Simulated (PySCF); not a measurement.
Br₂GaH₂N, SMILES [Ga]([Br])([Br])[NH2]. Atoms are numbered in the order given.

```xyz
6

Ga     0.0000     0.0000    -0.5661
Br     0.0000     1.9702     0.5697
Br     0.0000    -1.9702     0.5697
N      0.0000     0.0000    -2.3571
H      0.0000    -0.8470    -2.9142
H      0.0000     0.8470    -2.9142
```

Geometry optimised at r2SCAN-D4/def2-SVP. The structure was generated by enumeration; whether it is a known compound was not checked. Other conformers were not sampled.

All values below come from B3LYP/def2-TZVP (PySCF).

ESP charges are fitted to the potential on shells at 1.4 to 2.0 van der Waals radii. Atomic charges (e):

```json
[
 {"atom": "Ga1", "meta-Löwdin": "0.65", "Mulliken": "0.57", "IAO": "0.71", "ESP fit": "0.57"},
 {"atom": "Br2", "meta-Löwdin": "-0.24", "Mulliken": "-0.24", "IAO": "-0.23", "ESP fit": "-0.20"},
 {"atom": "Br3", "meta-Löwdin": "-0.24", "Mulliken": "-0.24", "IAO": "-0.23", "ESP fit": "-0.20"},
 {"atom": "N4", "meta-Löwdin": "-0.65", "Mulliken": "-0.56", "IAO": "-0.80", "ESP fit": "-0.91"},
 {"atom": "H5", "meta-Löwdin": "0.24", "Mulliken": "0.24", "IAO": "0.28", "ESP fit": "0.36"},
 {"atom": "H6", "meta-Löwdin": "0.24", "Mulliken": "0.24", "IAO": "0.28", "ESP fit": "0.36"}
]
```
